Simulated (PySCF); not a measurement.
Ligand exchange on a metal centre used in film growth or etching (W OH-CH3). Gas-phase values, no solvent. One relaxed conformer stands for each flexible species; it need not be the lowest.

The numbers are results of B3LYP-D3(BJ)/def2-TZVP // BP86-D3(BJ)/def2-SVP run with PySCF 2.14.0, not measurements. B3LYP has the VWN-RPA correlation part, as in Gaussian. 

```json
[
 {"species": "0 of 6 OH replaced by CH3 ([W(OH)6])", "coordination number": "6", "HOMO–LUMO gap (eV)": "5.49", "LUMO (eV)": "-3.07", "mean distance from the central atom to its bonded neighbours (Å)": "1.940", "charge on the central atom (Mulliken) (e)": "1.54"},
 {"species": "1 of 6 OH replaced by CH3", "coordination number": "…", "HOMO–LUMO gap (eV)": "5.10", "LUMO (eV)": "-2.70", "mean distance from the central atom to its bonded neighbours (Å)": "1.981", "charge on the central atom (Mulliken) (e)": "…"},
 {"species": "2 of 6 OH replaced by CH3", "coordination number": "…", "HOMO–LUMO gap (eV)": "4.99", "LUMO (eV)": "-2.40", "mean distance from the central atom to its bonded neighbours (Å)": "…", "charge on the central atom (Mulliken) (e)": "1.48"},
 {"species": "3 of 6 OH replaced by CH3 ([W(OH)3(CH3)3])", "coordination number": "6", "HOMO–LUMO gap (eV)": "…", "LUMO (eV)": "-2.08", "mean distance from the central atom to its bonded neighbours (Å)": "2.059", "charge on the central atom (Mulliken) (e)": "1.41"},
 {"species": "5 of 6 OH replaced by CH3 ([W(OH)(CH3)5])", "coordination number": "6", "HOMO–LUMO gap (eV)": "4.81", "LUMO (eV)": "-2.21", "mean distance from the central atom to its bonded neighbours (Å)": "2.134", "charge on the central atom (Mulliken) (e)": "1.24"},
 {"species": "6 of 6 OH replaced by CH3", "coordination number": "6", "HOMO–LUMO gap (eV)": "4.60", "LUMO (eV)": "…", "mean distance from the central atom to its bonded neighbours (Å)": "…", "charge on the central atom (Mulliken) (e)": "1.13"}
]
```

Q: What belongs in the gaps?

A: 
- 1 of 6 OH replaced by CH3, coordination number: 6
- 1 of 6 OH replaced by CH3, charge on the central atom (Mulliken) (e): 1.51
- 2 of 6 OH replaced by CH3, coordination number: 6
- 2 of 6 OH replaced by CH3, mean distance from the central atom to its bonded neighbours (Å): 2.021
- 3 of 6 OH replaced by CH3 ([W(OH)3(CH3)3]), HOMO–LUMO gap (eV): 5.29
- 6 of 6 OH replaced by CH3, LUMO (eV): -2.24
- 6 of 6 OH replaced by CH3, mean distance from the central atom to its bonded neighbours (Å): 2.171
